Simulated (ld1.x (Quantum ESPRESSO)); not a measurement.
## Pseudopotential generation for Th: TM, LDA (PZ), scalar-relativistic.

ld1.x (Quantum ESPRESSO) 7.5 input, shortened:

```
&input
   title='Th', zed=90., rel=1, dft='PZ', iswitch=3,
   config='[Rn] 5f0 6d2 7s2 7p0'
 /
 &inputp
   pseudotype=2, tm=.true., lloc=-1, rcloc=1.55,
   nlcc=.true., rcore=0.65
 /
4
7S  1  0   2.00   0.00  3.70  3.70  0.0
7P  2  1   0.00   0.00  4.20  4.20  0.0
6D  3  2   2.00   0.00  3.65  3.65  0.0
5F  4  3   0.00   0.00  1.15  1.15  0.0
 &test
   configts(1)='5f0 6d2 7s2 7p0'
 /
```

All-electron outer shells of the reference configuration (LDA (PZ), scalar-relativistic, ld1.x):

| shell | level (eV) | outermost node (bohr) | outermost maximum (bohr) |
| --- | --- | --- | --- |
| 6s | -46.16 | 0.81 | 1.40 |
| 6p | -23.48 | 0.92 | 1.67 |
| 7s | -4.57 | 1.82 | 3.49 |
| 5f | -3.99 | 0.46 | 1.15 |
| 6d | -3.21 | 1.13 | 2.43 |
| 7p | -1.34 | 2.27 | 4.89 |

Question: Does the generator finish with these settings?

Answer: Yes, a potential is produced and its reference levels are reproduced.

Question: Estimate the cutoffs (Ry, on a coarse ladder) from which the occupation-weighted sum of valence levels, in a spherical-Bessel basis at the reference potential, stays within 10 and 1 mRy of its value at 400 Ry.

Answer: 8 Ry and 10 Ry. The cutoffs count occupied waves only; the empty 5f level needs 110 Ry at the loose tolerance.

Question: What does a ghost test show?

Answer: Ghost states, extra bound levels that the all-electron valence spectrum of the same l lacks: s at -212.2 eV, p at -116.4 eV, s at -32.9 eV. A true bound ghost makes a file unfit for plane-wave use. The logarithmic derivative shows an extra or strongly shifted pseudo pole above the reference energy (p near 0.00 Ry).

Question: Which valence shell sets the plane-wave cutoff?

Answer: 6d: its level needs 10 Ry to come within 1 mRy, against 8 Ry for 7s.

Its largest configuration-test error is -220 meV (5f0 6d1 7s0 7p0). 2 of 9 tests not solved or not reliable. Not counted: 5f1 6d1 7s1 7p0 (pseudo-atom not self-consistent, printed error -2.5 eV); 5f0 6d2 7s0 7p2 (solver errors, printed error -41.3 eV).

Time and hardware: the run behind this took 3.7 s on one thread (processor not recorded).
